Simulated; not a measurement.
Isolated molecules relaxed with PBE0-D4/def2-TZVP; ΔE leaves out vibrations. CCSD(T)/CBS is the MP2 limit (def2-TZVPP, def2-QZVPP) plus CCSD(T) − MP2 in def2-TZVPP, frozen cores. This one scheme is used for every species. Functionals use def2-TZVPP. B3LYP here is the variant with VWN-RPA as its local correlation; programs differ in this. Each species was taken in one conformer, which may not be the lowest.

Consider the formal hydrolysis of a C–N bond: `Cc1cccc(N)c1` + H₂O → `Cc1cccc(O)c1` + NH₃.

```json
{"level": "LDA (SPW92)", "ΔE (kcal/mol)": "3.5", "difference from CCSD(T)/CBS": "-0.4"}
{"level": "revPBE-D4", "ΔE (kcal/mol)": "3.7", "difference from CCSD(T)/CBS": "-0.2"}
{"level": "r2SCAN-D4", "ΔE (kcal/mol)": "2.7", "difference from CCSD(T)/CBS": "-1.2"}
{"level": "B3LYP-D4", "ΔE (kcal/mol)": "3.1", "difference from CCSD(T)/CBS": "-0.8"}
{"level": "r2SCAN0-D4", "ΔE (kcal/mol)": "3.2", "difference from CCSD(T)/CBS": "-0.7"}
{"level": "B2PLYP", "ΔE (kcal/mol)": "2.9", "difference from CCSD(T)/CBS": "-1.0"}
{"level": "PBE-QIDH", "ΔE (kcal/mol)": "3.7", "difference from CCSD(T)/CBS": "-0.2"}
{"level": "revPBE", "ΔE (kcal/mol)": "2.2", "difference from CCSD(T)/CBS": "-1.7"}
{"level": "r2SCAN", "ΔE (kcal/mol)": "2.6", "difference from CCSD(T)/CBS": "-1.3"}
{"level": "B3LYP", "ΔE (kcal/mol)": "2.3", "difference from CCSD(T)/CBS": "-1.6"}
{"level": "r2SCANh", "ΔE (kcal/mol)": "2.8", "difference from CCSD(T)/CBS": "-1.1"}
{"level": "LC-ωPBE", "ΔE (kcal/mol)": "3.0", "difference from CCSD(T)/CBS": "-0.9"}
{"level": "RPA@PBE/def2-TZVPP", "ΔE (kcal/mol)": "2.7", "difference from CCSD(T)/CBS": "-1.2"}
{"level": "MP2/def2-SVP", "ΔE (kcal/mol)": "3.3", "difference from CCSD(T)/CBS": "-0.6"}
{"level": "MP2/def2-QZVPP", "ΔE (kcal/mol)": "4.8", "difference from CCSD(T)/CBS": "0.9"}
{"level": "SCS-MP2/def2-QZVPP", "ΔE (kcal/mol)": "4.0", "difference from CCSD(T)/CBS": "0.1"}
{"level": "CCSD(T)/CBS", "ΔE (kcal/mol)": "3.9", "difference from CCSD(T)/CBS": "0"}
```

Largest T1 diagnostic among the species: 0.011.

At CCSD(T), def2-SVP lies −1.5 kcal/mol from the extrapolated value and def2-TZVPP −0.8 kcal/mol. Leaving LDA and LC-ωPBE aside and taking each functional with its dispersion term where it has one, the values, not all of them listed here, spread over 1.9 kcal/mol, from B97M-V to revPBE-D4. LDA lies +1.0 kcal/mol from PBE without D4. In def2-TZVPP, CCSD(T) changes the Hartree–Fock value by +1.1 kcal/mol (the triples alone add +0.0 kcal/mol) and MP2 changes it by +2.3 kcal/mol.

CCSD(T)/CBS has its own doubt, a few kJ/mol and more with outer-core shells, so smaller differences from it don't rank the levels.

Wall times of runs on species here (3 to 17 atoms): revPBE-D4/def2-TZVPP single point (4 runs), 0.2 to 9.5 s each on 2 threads, plus one NVIDIA H100 GPU for 2 of the runs; B97M-V/def2-TZVPP single point (4 runs), 0.55 to 7.5 s each on 2 threads, plus one NVIDIA H100 GPU for 2 of the runs; CCSD(T)/def2-SVP single point (4 runs), 0.15 to 5.5 s each on 2 threads, plus one NVIDIA H100 GPU for 2 of the runs; LC-wPBE/def2-TZVPP single point (3 runs), 0.75 to 6 s each on 2 threads, plus one NVIDIA H100 GPU for 2 of the runs; MP2/def2-QZVPP single point (2 runs), 6 to 7.5 s each on one NVIDIA H100 GPU, with 2 threads; PBE0-D4/def2-TZVP relaxation (4 runs), 0.8 to 32 s each on 2 threads, plus one NVIDIA H100 GPU for 2 of the runs. The processor was AMD EPYC 7R13 (where recorded). Some hosts and some GPUs were shared, so the times are rough. The program was a development build.
